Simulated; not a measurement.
`C[Si](N)(N)N` from Hartree–Fock to CCSD(T)

Cartesian coordinates in Å:
```
C -0.880 -0.711 1.258
Si 0.072 0.068 -0.148
N 0.181 1.741 0.248
N 1.480 -0.905 -0.340
N -0.612 0.081 -1.720
H -1.077 -1.766 1.054
H -0.329 -0.654 2.202
H -1.838 -0.207 1.404
H 0.289 2.027 1.207
H 0.651 2.379 -0.374
H 1.929 -1.308 0.466
H 2.153 -0.685 -1.056
H -0.649 -0.764 -2.264
H -1.370 0.705 -1.938
```

Charge 0, multiplicity 1. The geometry is a stationary point of PBE0-D4/def2-TZVP. It is one conformer, not always the lowest. Frozen core, restricted reference, the Gaussian-basis code of the program. CBS rows extrapolate triple and quadruple zeta; past MP2 they add the triple-zeta difference.

```
     basis     HF (Eh)  MP2 corr.
  def2-SVP  -495.25152   -0.75521
def2-TZVPP  -495.61532   -0.94899
def2-QZVPP  -495.63546   -1.01683
```

**Question.** Estimate the CCSD correlation energy and the (T) correction in each basis where they were run (hartree).

**Answer.** 
| basis | CCSD corr. | (T) |
| --- | --- | --- |
| def2-SVP | -0.80954 | -0.02054 |
| def2-TZVPP | -0.99170 | -0.03744 |
| CBS(def2) | -1.10979 | as TZ |

Wall times of runs on this molecule (14 atoms): PBE0-D4/def2-SVP single point, 1 s; CCSD(T)/def2-SVP single point, 5 s; PBE0-D4/def2-TZVP relaxation, 28 s; PBE0-D4/def2-TZVP vibrational analysis, 2.9 min. They ran on 4 threads of Intel Xeon at 2.8 GHz. The hosts were shared with other jobs. The program was a development build.
